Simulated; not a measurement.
Cf V, configuration [Rn] 5f6 6d2 (not the ground configuration). Calculated with a radial shooting solver on a logarithmic mesh with Libxc functionals: Dirac Kohn-Sham, PBE, spin-unpolarised, spherical densities, finite nucleus; open shells are shared between the two j in proportion to 2j + 1; Fermi nuclear charge, rms radius 5.84 fm (estimated from 0.836 A^(1/3) + 0.57 fm). Some entries of the table are withheld. Estimate them.

orbital     occ.  eigenvalue (hartree)  <r^2> (bohr^2)
1s1/2          2                   (1)       0.0002182
2s1/2          2             -952.5019        0.003177
2p1/2          2             -921.8715        0.002152
2p3/2          4             -728.3691        0.003310
3s1/2          2             -246.9016         0.02061
3p1/2          2             -232.6173             (2)
3p3/2          4             -187.2982             (3)
3d3/2          4             -164.6864         0.01816
3d5/2          6             -155.8457         0.01975
4s1/2          2             -66.79460             (4)
4p1/2          2             -60.17040         0.09315
4p3/2          4             -47.97816          0.1192
4d3/2          4             -37.46711          0.1166
4d5/2          6             -35.27840          0.1246
4f5/2          6             -21.43731          0.1140
4f7/2          8             -20.83711          0.1178
5s1/2          2             -16.90720          0.3880
5p1/2          2             -14.19682          0.4142
5p3/2          4             -11.07584          0.5279
5d3/2          4                   (5)          0.6368
5d5/2          6                   (6)          0.6818
6s1/2          2              -3.93810           1.735
6p1/2          2                   (7)           2.068
6p3/2          4                   (8)           2.721
5f5/2    2.57143              -2.18484           1.224
5f7/2    3.42857              -2.11000           1.277
6d3/2        0.8              -1.43923           4.505
6d5/2        1.2              -1.38003           4.843
7s1/2          0              -1.29823           8.112
7p1/2          0              -1.06261           10.24
7p3/2          0              -0.94157           12.67
7d3/2          0              -0.64623           20.59
6f5/2          0              -0.63098           14.63
6f7/2          0              -0.62610           14.93

Answer. 
(1) 1s1/2 eigenvalue (hartree): -4967.261
(2) 3p1/2 <r^2> (bohr^2): 0.01836
(3) 3p3/2 <r^2> (bohr^2): 0.02440
(4) 4s1/2 <r^2> (bohr^2): 0.09427
(5) 5d3/2 eigenvalue (hartree): -7.07567
(6) 5d5/2 eigenvalue (hartree): -6.60339
(7) 6p1/2 eigenvalue (hartree): -3.07232
(8) 6p3/2 eigenvalue (hartree): -2.47785

The run behind this took 0.31 s (wall time) on one thread (processor not recorded).
